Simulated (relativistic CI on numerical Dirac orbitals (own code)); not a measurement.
Slater and spin-orbit integrals, Fl XXIII

These numbers are calculated, not measured: Dirac-Coulomb-Breit CI, KLI orbitals optimised for each configuration, QED by a radiative potential, unscaled Slater integrals (own radial code, finite nucleus).

Slater integrals F^k, G^k are unscaled and averaged over j, outside the closed core [Xe] 4f14 5d10 6p6; ζ comes from projecting the Hamiltonian with its Breit term on Σ l·s of the shell.

- 5f6 6s2: F^2(5f,5f) = 168670, F^4(5f,5f) = 114470, F^6(5f,5f) = 86047, ζ(5f) = 20292 cm⁻¹; <r>(5f) = 0.6053, <r^2>(5f) = 0.4176 (bohr units).
- 5f8: F^2(5f,5f) = 167430, F^4(5f,5f) = 113580, F^6(5f,5f) = 85338, ζ(5f) = 19866 cm⁻¹; <r>(5f) = 0.61, <r^2>(5f) = 0.4242 (bohr units).
- 5f7 6s: F^2(5f,5f) = 168050, F^4(5f,5f) = 114020, F^6(5f,5f) = 85693, ζ(5f) = 20079, G^3(5f,6s) = 64033 cm⁻¹; <r>(5f) = 0.6077, <r^2>(5f) = 0.4209, <r>(6s) = 0.8028, <r^2>(6s) = 0.7149 (bohr units).

Averages of the first 6 configurations, taken without configuration mixing, which lowers the lowest level and can move excited configurations by several eV; other configurations of the list can lie among them:

```csv
Configuration,Parity,States,Average energy above the lowest level (eV)
5f6 6s2,even,3003,37.1
5f8,even,3003,109.9
5f7 6s,odd,6864,72.1
5f7 7s,odd,6864,346.7
5f4 6s2 7s2,even,1001,533.9
5f6 7s2,even,3003,593.8
```

Cost: the calculation behind this needed 3.1 s of wall time on one thread (processor not recorded).
